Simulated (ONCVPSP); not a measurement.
What one change does to a pseudopotential (nobelium, ONCV)

No, optimised norm-conserving Vanderbilt (ONCV), made with ONCVPSP 4.0.1 (PBE, fully relativistic). Core [Xe] 4f14 5d10, reference 5f14 6s2 6p6 7s2. Waves: 6s+7s: rc 2.20 bohr, ncon 3, nbas 6, qcut 4.2 1/bohr, 2 projectors; 6p: rc 2.25 bohr, ncon 4, nbas 8, qcut 6.5 1/bohr, 1 projector; d scattering state at 0.4 Ha: rc 1.85 bohr, ncon 5, nbas 10, qcut 5.3 1/bohr, 1 projector; 5f: rc 1.30 bohr, ncon 4, nbas 8, qcut 13 1/bohr, 3 projectors, debl 1.8 Ha. Local part: polynomial inside 1.10 bohr (lpopt 4, dvloc0 3 Ha). Core correction: Teter function, fcfact 2.5, rcfact 1.4.

Open shells are filled in proportion to 2j + 1.

In the d channel the program set the typed energies aside and used 0.050 Ha (j = l + 1/2; the other j can differ).

All-electron outer shells of the reference configuration (PBE, scalar-relativistic, ld1.x):

```csv
shell,level (eV),outermost node (bohr),outermost maximum (bohr)
6s,-64.01,0.64,1.09
6p,-25.60,0.73,1.35
5f,-5.78,0.36,0.79
7s,-4.13,1.45,3.12
```

Change: s: qcut 4.9; p: qcut 7.6; d: qcut 6.2; f: qcut 15.2.

Cutoffs: the cutoffs (Ha) at which the residual kinetic energy of the hardest occupied pseudo-wave falls to 1 and 0.1 mHa per electron; they do not see the model core or the augmentation charge, which bear on the density cutoff. Errors are all-electron minus pseudo energies relative to the spin-unpolarised reference configuration.

Q: Predict the effect on cutoff, ghosts and configuration errors.

A: The potential gets harder (69 Ha and 76 Ha → 80 Ha and 91 Ha); of the 3 tests that both files solve, the error grows in 0 and shrinks in 1 by more than 15 % and 0.3 meV (median size 1.7 → 1.8 meV); neither file shows a bound ghost.

| quantity | base | changed |
| --- | --- | --- |
| cutoff, loose | 69 Ha | 80 Ha |
| cutoff, tight | 76 Ha | 91 Ha |
| loose cutoff by channel | s 5.0 Ha, p 12 Ha, f 69 Ha | s 6.7 Ha, p 15 Ha, f 80 Ha |
| bound ghosts | none | none |
| GHOST(+) flags under 300 eV | p3/2 at 29.2 eV, s at 29.2 eV | p3/2 at 31.4 eV, s at 37.2 eV |
| tests with a reliable result | 3 of 4 | 3 of 4 |
| error for 5f14 6s2 6p6 7s1, meV [ΔE 6.91 eV] | +1.0 | +0.9 |
| error for 5f14 6s2 6p6 7s0, meV [ΔE 19.87 eV] | +1.7 | +1.8 |
| error for 5f13 6s2 6p6 7s0, meV [ΔE 48.20 eV] | +74 | +52 |
| s: phases at 2.23 bohr within 0.05 rad from the reference energy up to (Ha; the scan ends near 5) | 0.9 | 1.1 |
| p3/2: phases at 2.29 bohr within 0.05 rad from the reference energy up to (Ha; the scan ends near 5) | 0.2 | 0.3 |
| p1/2: phases at 2.29 bohr within 0.05 rad from the reference energy up to (Ha; the scan ends near 5) | -0.2 | -0.2 |
| d5/2: phases at 1.88 bohr within 0.05 rad from the reference energy up to (Ha; the scan ends near 5) | 1.8 | 1.9 |
| d3/2: phases at 1.88 bohr within 0.05 rad from the reference energy up to (Ha; the scan ends near 5) | 2.1 | 2.1 |
| f7/2: phases at 1.32 bohr within 0.05 rad from the reference energy up to (Ha; the scan ends near 5) | to the end of the scan | to the end of the scan |
| f5/2: phases at 1.32 bohr within 0.05 rad from the reference energy up to (Ha; the scan ends near 5) | to the end of the scan | to the end of the scan |
| rms error of d²Exc/dni dnj with the model core, mHa | 3.42 | 3.42 |

Of two timed runs behind this, the shorter took 8.6 s of wall time and the longer 9.1 s, on one thread (processor not recorded).
